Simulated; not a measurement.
Values are calculated unless marked as measured or tabulated.
Ionisation of the lawrencium ion Lr20+, [Hg] 5f3, to Lr21+, [Hg] 5f2, under several functionals. Dirac Kohn-Sham, spin-unpolarised, spherical densities, finite nucleus; open shells are shared between the two j in proportion to 2j + 1; a radial shooting solver on a logarithmic mesh with Libxc functionals.

functional	E(Lr20+) (hartree)	Exc (hartree)	IE (eV)	-e(HOMO) (eV)	<r> HOMO (bohr)	IE error (eV)
PW91	-37595.1787	-577.7970	436.40	419.58	0.7517	-22.6
revPBE	-37593.2674	-575.8734	436.25	419.42	0.7513	-22.8
Wu-Cohen GGA	-37590.2906	-572.8676	436.34	419.51	0.7517	-22.7
exchange-only B88	-37589.3549	-571.9452	434.46	417.64	0.7525	-24.5
LDA (Slater exchange, Perdew-Wang correlation)	-37574.1008	-556.5327	436.60	419.76	0.7521	-22.4
AM05	-37575.3397	-557.7898	436.44	419.60	0.7514	-22.6
exchange-only PBE	-37586.9695	-569.5356	434.38	417.57	0.7527	-24.6
LDA (Slater exchange, VWN5 correlation)	-37574.1367	-556.5686	436.61	419.78	0.7521	-22.4
RPBE	-37593.5489	-576.1577	436.24	419.41	0.7513	-22.8

NIST Atomic Spectra Database: 459 eV (theoretical). Closest: LDA (Slater exchange, VWN5 correlation). The Delta-SCF values span 2.23 eV, the total energies 21.08 hartree. The highest occupied level is 5f7/2. Spin polarisation and multiplet splitting are left out, so open shells lie too high by an amount that depends on their filling. Sharing an open shell by 2j + 1 raises it above the true ground level by a part of the spin-orbit splitting, which enters the differences from NIST.

Beside tabulated values, note that spin-unpolarised runs miss the spin-polarisation part of the exchange energy of open shells.

Run times: 18 timed runs behind this needed 0.13 to 0.18 s of wall time each (median 0.13 s), on one thread (processor not recorded).
